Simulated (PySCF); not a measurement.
# `F[C@H]1C=C[C@H]2C[C@@]12Cl`, C6H6ClF

Cartesian coordinates in Å; atom numbers follow the order of the lines, from 1:
```xyz
14

F     0.949   -2.011   -0.484
C     0.768   -0.991    0.430
C     1.531    0.246    0.021
C     0.735    1.295   -0.134
C    -0.685    0.945    0.103
C    -1.256   -0.081   -0.849
C    -0.679   -0.521    0.458
Cl   -1.714   -1.194    1.696
H     1.097   -1.394    1.397
H     2.594    0.206   -0.130
H     1.043    2.290   -0.404
H    -1.347    1.655    0.572
H    -0.706   -0.324   -1.746
H    -2.329   -0.120   -0.953
```

The calculation used TDDFT B3LYP/def2-SVPD circular dichroism and optical rotation, one conformer, gas phase in PySCF. Geometry: GFN2-xTB.

States above about 7.2 eV (minus the energy of the highest occupied orbital) lie near or above the ionisation threshold and depend on the basis.

Q: Draw the ECD and absorption spectra from the lowest 12 states, each a Gaussian of half-width 0.2 eV at 1/e height.

A: 
| E (eV) | λ (nm) | Δε (L mol⁻¹ cm⁻¹) | ε (L mol⁻¹ cm⁻¹) |
| --- | --- | --- | --- |
| 5.09 | 244 | +0.05 | 5.63 |
| 5.19 | 239 | +0.43 | 53.4 |
| 5.29 | 235 | +2.47 | 307 |
| 5.39 | 230 | +8.61 | 1070 |
| 5.49 | 226 | +18.23 | 2270 |
| 5.59 | 222 | +23.41 | 2920 |
| 5.69 | 218 | +18.23 | 2270 |
| 5.79 | 214 | +8.59 | 1090 |
| 5.89 | 211 | +2.32 | 429 |
| 5.99 | 207 | -0.33 | 639 |
| 6.09 | 204 | -2.42 | 1740 |
| 6.19 | 200 | -5.25 | 3220 |
| 6.29 | 197 | -7.48 | 3800 |
| 6.39 | 194 | -7.29 | 2940 |
| 6.49 | 191 | -5.86 | 1630 |
| 6.59 | 188 | -8.56 | 1130 |
| 6.69 | 185 | -21.02 | 1900 |
| 6.79 | 183 | -39.35 | 3300 |
| 6.89 | 180 | -47.22 | 3880 |
| 6.99 | 177 | -35.98 | 3060 |
| 7.09 | 175 | -17.84 | 1730 |
| 7.19 | 173 | -6.74 | 1020 |
| 7.29 | 170 | -2.61 | 1330 |
| 7.39 | 168 | +2.42 | 2370 |
| 7.49 | 166 | +10.59 | 3750 |
| 7.59 | 163 | +11.73 | 5450 |

Δε uses R in velocity form, ε uses f in length form. Only the states computed contribute, so the short-wavelength end is incomplete.

Run time: a run of the PySCF calculation behind this (14 atoms in its input) took 1.8 min (wall time) on one thread of Arm Neoverse V1, with a peak memory of 0.94 GiB. The host was shared with other jobs, which can slow a run.
